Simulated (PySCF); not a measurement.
Input for PySCF:
```python
from pyscf import gto, scf, dft, solvent

mol = gto.Mole()
mol.atom = '''
    C     2.44432550   -0.10095646   -0.08442375
    O     1.22084969   -0.76972659   -0.22886522
    Si   -0.29322736   -0.17587538   -0.24512926
    C    -0.64874791    0.93826415   -1.74870807
    C    -1.36752223   -1.73182576   -0.18613726
    Cl   -0.56470109    0.96709387    1.42538571
    H     2.41337320    0.58459318    0.76504611
    H     3.21474545   -0.85332051    0.08373225
    H     2.68074616    0.46435934   -0.98841545
    H    -1.68813801    1.25011147   -1.77907386
    H    -0.43610781    0.41599488   -2.67710431
    H    -0.04134714    1.84017592   -1.73131973
    H    -1.16267211   -2.32365219    0.70042777
    H    -2.42045145   -1.47069373   -0.17514828
    H    -1.19017660   -2.36098786   -1.05135553
'''
mol.basis = '6-31g'
mol.verbose = 4
mol.build()

mf = dft.RKS(mol)
mf.xc = 'pbe0'
mf = mf.PCM()
mf.with_solvent.method = 'IEF-PCM'
mf.with_solvent.eps = 1.8819
mf.with_solvent.lebedev_order = 11
mf.kernel()
```

Task: Estimate the number of basis functions that PBE0/6-31G, IEF-PCM(n-hexane) (PySCF) returns for this input.

Result: 80

Task: Give the total energy at the level PBE0/6-31G, IEF-PCM(n-hexane).

Result: -944.102186 Ha

Task: Estimate the dipole moment that PBE0/6-31G, IEF-PCM(n-hexane) returns for this input.

Result: 2.48 D

Task: Give the HOMO energy at the level PBE0/6-31G, IEF-PCM(n-hexane).

Result: -7.93 eV

Task: Roughly what does it cost on one core?

Result: around 15 core-seconds (rough).
